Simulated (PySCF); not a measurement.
## C4H9NO2: calculation and literature

Mapped SMILES: `[CH3:1][C:2]([CH3:3])([CH3:4])[N+:5](=[O:6])[O-:7]`. Each H is labelled by its parent atom.

What is known from experiment: δ ¹³C C2 85.2; C1/C3/C4 26.9; δ ¹H H(C1)/H(C3)/H(C4) 1.59 ppm (measured; solution, not stated per compound (mostly CDCl3 or CCl4); Pretsch, Buehlmann, Badertscher, Structure Determination of Organic Compounds, 4th ed. (2009)).

- PBE0-D3(BJ)/def2-SVP geometry
- σ from GIAO-HF/pcSseg-1
- code: PySCF 2.14.0 with density-fitted response routines
- equivalent nuclei averaged, isolated molecule, no relativistic terms, a single conformation

(1) How close does the calculation come?

(2) How far are the unscaled ¹³C shifts from the references?

## Answers

(1) 
Reference values: measured (solution, not stated per compound (mostly CDCl3 or CCl4); Pretsch, Buehlmann, Badertscher, Structure Determination of Organic Compounds, 4th ed. (2009)).
```tsv
atoms	quantity	reference	computed	computed, scaled
C2	δ ¹³C	85.2	77.7	74.6
C1/C3/C4	δ ¹³C	26.9	26.8	27.5
H(C1)/H(C3)/H(C4)	δ ¹H	1.59	1.52	–
```

Computed shifts are σ(ref) − σ with the named reference compound (TMS for H and C) calculated as an isolated molecule at the same level. The measured values may be among those fitted. Scaled to experiment by linear calibration (H and C: mostly CDCl3 data, vs TMS): ¹³C (scatter 2.1 ppm rms, 3.7 ppm with the 4 outliers that the fit left out). Occasional misses reach two or three times the rms, and more in compound classes unlike the fitted ones.

(2) Mean signed difference -3.80 ppm, mean absolute 3.80 ppm over 2 comparisons; the largest is -7.5 ppm at C2 (fully substituted sp3 carbon bonded to N).

The HF/pcSseg-1 NMR shielding run behind this (16 atoms in its input) took 6.7 s of wall time on one thread of Intel Xeon 6975P-C, with a peak memory of 0.95 GiB. The host was shared with other jobs, which can slow a run.
